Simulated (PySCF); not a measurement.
## 17O chemical shifts

No solvent, single conformer, non-relativistic, averaged over atoms made equivalent by symmetry, fast rotation or ring inversion. GIAO PBE0/pcSseg-1 shieldings; GFN2-xTB structure; PySCF 2.14.0 with density-fitted response routines.

Shieldings were converted by a linear fit to measured shifts: 17O: δ = 266.70 − 0.911σ (rms 10.7 ppm, 155 shifts, 12.2 ppm with the 3 outliers that the fit left out vs liquid water, solution or neat liquid). Occasional misses reach two or three times the rms, and more in compound classes unlike the fitted ones.

**Question.** Give the 17O shifts of `O=C(O)C(F)F`, `C[Si@@H]1NCC[C@H]1C(=O)O`, `FC(F)(F)OC1(CCl)CC1`.

**Answer.** 
| compound | environment | δ (ppm) |
| --- | --- | --- |
| [O:1]=[C:2]([OH:3])[CH:4]([F:5])[F:6] | O1: carbonyl oxygen | 360.7 |
| [O:1]=[C:2]([OH:3])[CH:4]([F:5])[F:6] | O3: acid hydroxyl oxygen | 142.7 |
| [CH3:1][Si@@H:2]1[NH:3][CH2:4][CH2:5][C@H:6]1[C:7](=[O:8])[OH:9] | O8: carbonyl oxygen | 341.9 |
| [CH3:1][Si@@H:2]1[NH:3][CH2:4][CH2:5][C@H:6]1[C:7](=[O:8])[OH:9] | O9: acid hydroxyl oxygen | 153.8 |
| FC(F)(F)OC1(CCl)CC1 | ether oxygen | 75.2 |

**Question.** Order these by 17O shift, lowest first.
A. CC1=CC[P@](C)(=O)C1
B. C[Si@H](C#CC(N)=O)[SiH2][SiH3]
C. C[Si](C)(C)O
D. C/C(=C/CF)OC(F)(F)F

**Answer.** C (-0.3 ppm, oxygen bonded to Si, H), A (74.6 ppm, P=O oxygen), D (115.9 ppm, ether oxygen), B (362.4 ppm, amide-type carbonyl oxygen).

In solution the two oxygens of a carboxylic acid give one averaged line by proton exchange, and hydrogen bonding shields acid and N–H amide carbonyl oxygens by tens of ppm; neither is in these numbers.

Run times: 7 timed runs behind this (PBE0/pcSseg-1 NMR shielding; inputs of 8 to 20 atoms) needed 6.8 to 71 s of wall time each (median 59 s), on one thread of various Arm Neoverse and Intel Xeon processors (where recorded). Some hosts were shared with other jobs, which can slow a run.
